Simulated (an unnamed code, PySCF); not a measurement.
Energy difference R1 + R2 → P1, each structure at its B3LYP-D3(BJ)/def2-TZVP stationary point, reached from a drawn start; harmonic modes at that level show minima.
R1: H atom, charge 0, multiplicity 2.
R2: HF (SMILES F), charge 0, multiplicity 1.
P1, FH2 (SMILES F.[H]) (charge 0, multiplicity 2, Z-matrix in Å and degrees):
```
F
H 1 0.9275
H 2 1.9703 1 180.00
```

| level | reaction energy (kcal/mol) | minus CCSD(T)/CBS(aug-cc-pVTZ, aug-cc-pVQZ) |
|---|---|---|
| HF/aug-cc-pVDZ | 0.63 | 0.82 |
| HF/aug-cc-pVTZ | 0.61 | 0.80 |
| HF/aug-cc-pVQZ | 0.63 | 0.82 |
| r2SCAN/def2-TZVPPD | -0.93 | -0.74 |
| PBE0/def2-TZVPPD | -0.40 | -0.21 |
| M06-2X/def2-TZVPPD | 0.92 | 1.12 |
| CAM-B3LYP/def2-TZVPPD | -0.70 | -0.51 |
| wB97X-V/def2-TZVPPD | 0.10 | 0.29 |
| wB97M-V/def2-TZVPPD | 0.52 | 0.71 |
| MP2/aug-cc-pVDZ | 0.00 | 0.20 |
| MP2/aug-cc-pVTZ | -0.12 | 0.07 |
| MP2/aug-cc-pVQZ | -0.08 | 0.11 |
| SCS-MP2/aug-cc-pVDZ | 0.11 | 0.30 |
| SCS-MP2/aug-cc-pVTZ | -0.01 | 0.19 |
| CCSD/aug-cc-pVDZ | -0.05 | 0.14 |
| CCSD/aug-cc-pVTZ | -0.19 | 0.01 |
| CCSD/aug-cc-pVQZ | -0.14 | 0.06 |
| CCSD(T)/aug-cc-pVTZ | -0.27 | -0.08 |
| CCSD(T)/aug-cc-pVQZ | -0.22 | -0.03 |
| CCSD(T)/CBS(aug-cc-pVTZ, aug-cc-pVQZ) | -0.19 | 0.00 |

 The comparison column counts from a level with limits of its own.

P less R. No zero-point or thermal terms; singlets are restricted closed shells; open shells are unrestricted. One arrangement of each flexible species, with no search for the lowest. No counterpoise correction.

Correlated levels freeze the cores. CBS(a, b) extrapolates the correlation energy as X⁻³ and adds the Hartree–Fock energy of set b.

The values were computed with the unnamed code with Gaussian orbitals; PySCF for M06-2X. Each number belongs to the level named beside it.
